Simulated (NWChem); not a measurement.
```json
[
 {"": "A", "SMILES": "[GeH3][OH]", "formula": "GeH4O", "geometry optimised at": "PBE0/def2-SVP"},
 {"": "B", "SMILES": "[OH][ZrH3]", "formula": "ZrH4O", "geometry optimised at": "PBE0/def2-SVP"},
 {"": "C", "SMILES": "B(P)P", "formula": "BP2H5", "geometry optimised at": "PBE0/def2-SVP"},
 {"": "D", "SMILES": "[InH]([PH2])[PH2]", "formula": "InP2H5", "geometry optimised at": "PBE0/def2-SVP"}
]
```

Rank by lowest singlet excitation energy, lowest first, as NWChem gives it at PBE/def2-SVPD, TDA; def2 core potentials past Kr. Flexible species stand in one conformer each, which need not be the lowest.

D (3.73 eV), B (3.98 eV), C (4.32 eV), A (6.07 eV)
